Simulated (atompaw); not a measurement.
**Pseudopotential generation for W: PAW (atompaw), PBE, scalar-relativistic.**

```json
{
  "Element": "tungsten",
  "Generator": "atompaw 4.2.0.5",
  "Type": "PAW",
  "Functional": "PBE",
  "Relativity": "scalar-relativistic",
  "Frozen core": "[Kr] 4d10 4f14",
  "Valence charge": "14",
  "Reference configuration": "5s2 5p6 5d4 6s1 6p0 (charge +1)",
  "Partial waves": "5s (bound): rc 1.25 bohr; 6s (bound): rc 1.40 bohr; 5p (bound): rc 2.10 bohr; 6p (bound, empty): rc 1.70 bohr; 5d (bound): rc 2.70 bohr; 5d channel at 0.4 Ry: rc 2.70 bohr",
  "Local potential": "bessel scheme, radius 2.00 bohr",
  "Core correction": "smooth core density matched at 2.40 bohr",
  "Augmentation charge": "sinc compensation charge, radius 2.65 bohr; PAW radius 2.70 bohr; waves and projectors: custom rrkj gramschmidtortho"
}
```

All-electron outer shells of the reference configuration (PBE, scalar-relativistic, ld1.x):

| shell | level (eV) | outermost node (bohr) | outermost maximum (bohr) |
| --- | --- | --- | --- |
| 5s | -86.56 | 0.53 | 0.96 |
| 5p | -50.72 | 0.57 | 1.09 |
| 4f | -40.69 | – | 0.43 |
| 6s | -12.18 | 1.28 | 2.58 |
| 5d | -11.73 | 0.63 | 1.49 |
| 6p | -6.81 | 1.52 | 3.35 |

Q: Does the generator finish with these settings?

A: Yes, a potential is produced.

Q: Estimate the cutoffs (Ry, on a coarse ladder) from which the occupation-weighted sum of valence levels, in a spherical-Bessel basis at the reference potential, stays within 10 and 1 mRy of its value at 400 Ry.

A: 25 Ry and 50 Ry.

Q: What does a ghost test show?

A: No extra level below or beside the all-electron valence levels (s, p, d, f tested).

Q: Is the overlap operator S = 1 + Σ q|β⟩⟨β| positive definite (Bessel basis up to 400 Ry)?

A: Yes: its lowest eigenvalue is 0.12 (p channel).

Q: Which valence shell sets the plane-wave cutoff?

A: 5s: its level needs 40 Ry to come within 1 mRy, against 21 Ry for 6s.

Time and hardware: the atompaw run behind this took 37 s of wall time on one thread (processor not recorded).
